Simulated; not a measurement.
Reactions of FH₄SbSi, SMILES `F[SiH2][SbH2]`.

Program: an electronic-structure code. Geometries: PBE0-D4/def2-TZVP. ΔE: electronic, gas phase. CCSD(T)/CBS adds triple-zeta CCSD(T) − MP2 to the extrapolated MP2 energy (def2 sets, frozen cores). This one scheme is used for every species. Double bonds are as drawn, so ΔE can hold a change between cis and trans. Elements past krypton have def2 core potentials. For Br, Sb, Te outer-core shells are correlated without core-valence functions, which leaves a few kJ/mol of doubt a bond. Scalar relativity is left out up to krypton. Each species was taken in one conformer, which may not be the lowest.

(1) Order these by ΔE at CCSD(T)/CBS, lowest first. (Best estimate.)
A. `F[SiH2][SbH2]` + `ClB(Br)Br` → `Cl[SiH2][SbH2]` + `FB(Br)Br`
B. `F[SiH2][SbH2]` + `C/N=C(\C)O` → `C/C(O)=[N]\[SbH2]` + `C[SiH2]F`
C. `F[SiH2][SbH2]` + ethane → `CC[SiH2][SbH2]` + H–F
D. `F[SiH2][SbH2]` + H₂Te → `[SbH2][TeH]` + `F[SiH3]`
E. `F[SiH2][SbH2]` + `N[SiH](O)F` → `N[SiH](F)[O][SbH2]` + `F[SiH3]`
F. `F[SiH2][SbH2]` + `NC[SiH3]` → `N[CH]([SiH3])[SbH2]` + `F[SiH3]`

Largest T1 diagnostic: 0.015, for `C/C(O)=[N]\[SbH2]`.

Answers

(1) D (-13.0 kcal/mol), B (-8.9 kcal/mol), A (-5.6 kcal/mol), E (+4.1 kcal/mol), F (+11.8 kcal/mol), C (+30.0 kcal/mol).

Wall times of runs on species here (2 to 13 atoms): PBE0-D4/def2-TZVP relaxation (17 runs), 0.76 to 73 s each; PBE0-D4/def2-TZVP vibrational analysis (15 runs), 1.2 s to 7.9 min each. They ran on 2 to 4 threads of various AMD EPYC, Arm Neoverse and Intel Xeon processors (where recorded). Some hosts were shared, and the program was a development build.
